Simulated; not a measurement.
Results of a calculation; reference values are marked as such.
Np76+, 17 electrons, occupied as [Ne] 3s2 3p5 (the NIST ground configuration).

Level of theory: Dirac Kohn-Sham, relativistic LDA (MacDonald-Vosko exchange, VWN5 correlation), spin-unpolarised, spherical densities, finite nucleus; open shells fill j = l - 1/2 first; Fermi nuclear charge, rms radius 5.7436 fm (a radial shooting solver on a logarithmic mesh with Libxc functionals).

Energy parts (eV):
total: -584712.32
kinetic: 752664.23
electron-nucleus: -1384369.76
Hartree: 51382.96
exchange-correlation: -4389.75

Orbitals (lengths in bohr, moments of r in powers of bohr; <r^-3> diverges for s and p1/2; r(90%) holds 90 % of the orbital's charge):
| orbital | occ. | eigenvalue (eV) | r(90%) | <r^4> | <r^-3> | <1/r> | small-component weight |
|---|---|---|---|---|---|---|---|
| 1s1/2 | 2 | -124634.9 | 0.0250 | 1.886e-07 | - | 124.1 | 1.29e-01 |
| 2s1/2 | 2 | -28737.18 | 0.0876 | 0.00002438 | - | 31.75 | 3.11e-02 |
| 2p1/2 | 2 | -28057.37 | 0.0758 | 0.00001381 | - | 31.64 | 3.11e-02 |
| 2p3/2 | 4 | -24015.14 | 0.0889 | 0.00002589 | 37120 | 23.22 | 2.64e-02 |
| 3s1/2 | 2 | -11390.96 | 0.201 | 0.0006901 | - | 12.39 | 1.21e-02 |
| 3p1/2 | 2 | -11136.42 | 0.192 | 0.0005623 | - | 12.30 | 1.20e-02 |
| 3p3/2 | 3 | -10049.41 | 0.212 | 0.0008487 | 10920 | 9.975 | 1.07e-02 |

The highest occupied level is 3p3/2 at -10049.4 eV. The density falls to 0.001 e/bohr^3 at r = 0.45 bohr.

Time and hardware: the run behind this took 0.05 s on one thread (processor not recorded).
